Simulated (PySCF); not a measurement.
PySCF was given this input:
```python
from pyscf import gto, scf, mp

mol = gto.M(
    atom='''
C     1.938721    0.925303    0.484624
O     0.887049    0.799477   -0.437014
C     0.637908   -0.441993   -0.966083
C    -0.375988   -1.263846   -0.048325
O    -1.590107   -0.640143   -0.031367
C    -1.715707    0.499226    0.747580
H     1.868583    0.195515    1.300053
H     1.898293    1.938853    0.881202
H     2.903571    0.770848   -0.013673
H     1.536449   -1.061644   -1.058811
H     0.146274   -0.299410   -1.932673
H    -0.505647   -2.248631   -0.502655
H     0.085686   -1.338986    0.946954
H    -2.746347    0.844002    0.665016
H    -1.438117    0.328684    1.795914
H    -1.033877    1.283949    0.358954
''',
    basis='sto-3g',
    charge=1,
    spin=1,
    verbose=4,
)

mf = scf.UHF(mol)
mf.kernel()

pt = mp.MP2(mf, frozen=6)
pt.kernel()
print('E(MP2) = %.10f' % pt.e_tot)
```

Problem. Estimate the SCF-reference <S^2> that PySCF with MP2/STO-3G returns for this input.

Solution. 0.767

Problem. What number of basis functions does MP2/STO-3G give?

Solution. 40

Problem. What SCF-reference Mulliken (on the basis functions themselves) charges in atom order does MP2/STO-3G give?

Solution. C1 -0.06, O2 -0.10, C3 0.01, C4 0.03, O5 -0.12, C6 -0.06, H7 0.11, H8 0.14, H9 0.13, H10 0.14, H11 0.15, H12 0.15, H13 0.11, H14 0.14, H15 0.11, H16 0.11

Problem. What total energy does MP2/STO-3G give?

Solution. -303.178987 Ha

Problem. What is the computed MP2 correlation energy (MP2/STO-3G)?

Solution. -0.3100 Eh

Problem. Give the nuclear repulsion energy at the level MP2/STO-3G.

Solution. 268.6050 Eh

These values belong to the state on which the SCF converged, which isn't the lowest UHF state: on its way the SCF passed through a lower energy (-302.86985 Ha) than the one it ended on (-302.86896 Ha).
